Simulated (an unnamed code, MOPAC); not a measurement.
Si14H20 rod of 2 cages, neutral singlet in the gas phase. 

Z-matrix (Å, degrees):
```
Si
H 1 1.5113
Si 1 2.3553 2 109.02
H 3 1.5113 1 109.02 2 -61.42
Si 3 2.3553 4 109.02 1 119.25
H 5 1.5113 3 109.02 4 61.42
Si 1 2.3554 2 109.02 3 119.26
H 7 1.5113 1 109.02 2 61.42
Si 7 2.3553 8 109.02 1 -119.26
H 9 1.5113 7 109.02 8 -61.42
Si 9 2.3553 10 109.02 7 119.25
H 11 1.5113 9 109.02 10 61.42
Si 1 2.3556 2 110.11 3 -120.38
H 13 1.5092 1 109.84 2 59.48
H 13 1.5092 14 108.29 1 119.94
Si 11 2.3556 12 110.11 9 120.38
H 16 1.5092 11 109.84 12 -59.48
H 16 1.5092 17 108.29 11 -119.94
Si 7 2.3556 8 110.11 9 -120.38
H 19 1.5092 7 109.84 8 59.48
H 19 1.5092 20 108.29 7 119.94
Si 5 2.3556 6 110.11 3 120.38
H 22 1.5092 5 109.84 6 -59.48
H 22 1.5092 23 108.29 5 -119.94
Si 9 2.3557 10 110.12 11 120.37
H 25 1.5092 9 109.83 10 -59.50
H 25 1.5092 26 108.30 9 -119.94
Si 3 2.3557 4 110.12 1 -120.37
H 28 1.5092 3 109.83 4 59.50
H 28 1.5092 29 108.30 3 119.94
Si 16 2.3561 17 109.74 18 -119.76
H 31 1.5112 16 109.47 17 59.42
Si 13 2.3561 14 109.74 15 119.76
H 33 1.5112 13 109.47 14 -59.42
```
Charge 0, spin multiplicity 1.

All levels are single points at this geometry (PBE-D3(BJ)/def2-SVP); Pople sets use spherical d functions. Orbital energies aren't observables, and empty levels follow the basis.

| level | HOMO (eV) | LUMO (eV) | gap (eV) | dipole (D) | vertical IE, Delta-SCF (eV) |
|---|---|---|---|---|---|
| PBE-D3(BJ)/def2-SVP in the unnamed code | -6.34 | -1.91 | 4.43 | 0.00 | 7.99 |
| PBE0-D3(BJ)/def2-SVP in the unnamed code | -7.34 | -1.25 | 6.09 | 0.00 | 8.49 |
| AM1 in MOPAC | -9.82 | -1.57 | 8.25 | 0.00 | – |
| PM3 in MOPAC | -8.61 | -2.46 | 6.15 | 0.00 | – |
| PM6 in MOPAC | -8.73 | -1.94 | 6.79 | 0.00 | – |
| PM7 in MOPAC | -9.72 | -0.60 | 9.12 | 0.00 | – |

The unnamed code is a quantum-chemistry and plane-wave program.
